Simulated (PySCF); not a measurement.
**Does the structure fit the spectrum?**

A compound C$_{5}$H$_{4}$O$_{2}$ gives the data below (simulated from a calculation) and was assigned the structure `O=C(O)C=C1C=C1`.

¹³C{¹H} NMR (computed): δ 161.5 (CH), 152.5 (C), 122.2 (C), 115.6 (CH), 62.6 (CH2).

¹H NMR (400 MHz, computed): δ 8.22 (s, 1H), 6.75 (dd, J = 2.9, 1.6 Hz, 1H), 3.98 (dd, J = 4.1, 1.6 Hz, 1H), 3.88 (dd, J = 4.1, 2.9 Hz, 1H).

[PySCF: couplings computed with B3LYP/pcJ-1 (without the spin–dipole term); structure optimised with GFN2-xTB; σ from GIAO-PBE0/pcSseg-1; a single conformation; non-relativistic Hamiltonian; no solvent]

Chemical shifts δ = σref − σ; ¹H (31.72 ppm), ¹³C (186.93 ppm) vs TMS, all at this level.

(1) Compare with the shifts computed for the proposed structure, pairing carbons in order of shift.

(2) Which isomer fits?

Results:

(1) Structure with atom numbers: `[O:1]=[C:2]([OH:3])[CH:4]=[C:5]1[CH:6]=[CH:7]1`; H(Xn) means a hydrogen on atom n.

| atom | computed for proposal | given list | difference |
| --- | --- | --- | --- |
| C2 | 171.0 | 161.5 | +9.5 |
| C6 | 150.7 | 152.5 | -1.8 |
| C7 | 144.7 | 122.2 | +22.5 |
| C5 | 134.0 | 115.6 | +18.4 |
| C4 | 79.9 | 62.6 | +17.3 |

The rms difference is 15.7 ppm and the largest +22.5 ppm at C7 (alkene CH). The carbon types in order of shift don't match either: C, CH, CH, C, CH for the proposal against CH, C, C, CH, CH2 in the data. The proposal doesn't fit.

(2) SMILES C=C1C=C1OC=O.

1. Carbon types of the structure: 2 × C, 2 × CH, 1 × CH2, which accounts for all hydrogens.
2. δC 161.5: ester carbonyl carbon; lone-pair donation from the attached heteroatom keeps it upfield of a ketone carbonyl.
3. δC 152.5: alkene carbon bearing oxygen; an sp2 carbon further deshielded by the attached heteroatom.
4. δC 122.2: fully substituted alkene carbon; the olefinic region.
5. δC 115.6: β carbon of an enol-ether or enamine type C=C.
6. The protons at 3.98 and 3.88 share a coupling of 4.1 Hz (geminal).

Other isomers checked: C=CC#CC(=O)O (rms 16.3 ppm); O=c1cccco1 (rms 25.0 ppm).

The data come from this structure; uniqueness wasn't tested.

Multiplet labels drop couplings under 1 Hz and merge nearly equal ones. Shifts are as computed. Against solution values, carbons near 30 ppm lie about +3 ppm off and those near 130 ppm about +5 ppm. Of 1211 compounds with measured shifts, 218 miss one by over three times the rms of a fit or turn the order of signals round; such compounds aren't used in these exercises.

Wall-clock times with 11 atoms in the input: PBE0/pcSseg-1 NMR shielding (4 runs), 9.2 to 22 s each; B3LYP/pcJ-1 indirect spin-spin coupling, 29 s. They ran on one thread of Intel Xeon at 2.7 GHz (where recorded). Each time covers all that its run computed. Some hosts were shared, so the times are rough.
